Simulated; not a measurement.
A run on `C[SiH](N)C=N` with other settings.

```yaml
crystal:
  periodic: [false, false, false]
  atoms:
    - {symbol: C, position_ang: [-0.843756, -0.427205, 1.495953]}
    - {symbol: Si, position_ang: [-0.445381, 0.322439, -0.164673]}
    - {symbol: N, position_ang: [-0.321187, -0.929229, -1.338261]}
    - {symbol: C, position_ang: [1.231428, 1.199676, -0.107471]}
    - {symbol: N, position_ang: [2.268052, 0.779258, -0.710348]}
    - {symbol: H, position_ang: [-0.823356, 0.338215, 2.275555]}
    - {symbol: H, position_ang: [-0.108512, -1.191220, 1.761250]}
    - {symbol: H, position_ang: [-1.836703, -0.882820, 1.499004]}
    - {symbol: H, position_ang: [-1.470347, 1.343936, -0.532685]}
    - {symbol: H, position_ang: [-0.465782, -0.751648, -2.318212]}
    - {symbol: H, position_ang: [-0.557946, -1.877436, -1.100229]}
    - {symbol: H, position_ang: [1.354518, 2.123903, 0.473861]}
    - {symbol: H, position_ang: [2.039472, -0.082470, -1.218944]}
basis:
  gaussian: {orbitals: def2-SVP}
hamiltonian: {xc: {name: revPBE}, dispersion: d4}
scf: {lower_state_search: off}
output: {forces: true}
```

```sh
$ dft run in.yaml --threads 4 --pin off --events-out ev --progress --plain --max-ram 10444MiB
```

Output, abridged:

```
Functional definition: revPBE
1320 factors; their error is unknown
mean field evaluation 1: about -13036.7161 eV, gradient 8.5e1 eV
mean field evaluation 2: about -13006.0023 eV, gradient 1.4e2 eV
mean field evaluation 4: about -13052.2917 eV, gradient 1.5e1 eV
mean field evaluation 8: about -13052.8087 eV, gradient 2.5e-1 eV
mean field evaluation 16: about -13052.7292 eV, gradient 4.3e-4 eV
mean field -13052.72922968 eV, -479.6789517331 hartree, gradient 9.5e-7 eV, S^2 0.000000; 0 other end points of the search recorded, 0 dependent functions left out
reference -13052.72927659 eV, -479.6789534569 hartree; 24, 24 occupied and 90, 90 virtual orbitals, 1320 factors
Total energy: -13053.55882755 eV, -479.7094388925 hartree
Atom 0 at    -0.843756    -0.427205     1.495953 Å, force     0.024518     0.042609    -0.137880 eV/Å
Atom 1 at    -0.445381     0.322439    -0.164673 Å, force    -0.138320     0.464684     0.215733 eV/Å
Atom 2 at    -0.321187    -0.929229    -1.338261 Å, force     0.380070    -0.080295    -0.029793 eV/Å
Atom 3 at     1.231428     1.199676    -0.107471 Å, force    -0.733197     0.036965     0.263571 eV/Å
Atom 4 at     2.268052     0.779258    -0.710348 Å, force     1.326116     0.120715    -0.309755 eV/Å
Atom 5 at    -0.823356     0.338215     2.275555 Å, force     0.012558     0.388923     0.396267 eV/Å
Atom 6 at    -0.108512    -1.191220     1.761250 Å, force     0.372936    -0.389598     0.134993 eV/Å
Atom 7 at    -1.836703    -0.882820     1.499004 Å, force    -0.511756    -0.248416     0.014167 eV/Å
Atom 8 at    -1.470347     1.343936    -0.532685 Å, force    -0.269180     0.232036    -0.059711 eV/Å
Atom 9 at    -0.465782    -0.751648    -2.318212 Å, force    -0.092560     0.102079    -0.656879 eV/Å
Atom 10 at    -0.557946    -1.877436    -1.100229 Å, force    -0.165903    -0.645135     0.137027 eV/Å
Atom 11 at     1.354518     2.123903     0.473861 Å, force     0.011389     0.559100     0.368073 eV/Å
Atom 12 at     2.039472    -0.082470    -1.218944 Å, force    -0.216670    -0.583666    -0.335812 eV/Å
Dipole moment:    -0.508802    -0.396790    -0.020025 e Å
Checks for a lower state left out: stability, starts, cluster_reference, orbital_swaps, neighbouring_geometries, increment
```

Hardware: 4 threads of an Arm Neoverse V2 on a shared host. Wall time 0.8 s, peak host memory 0.61 GiB.
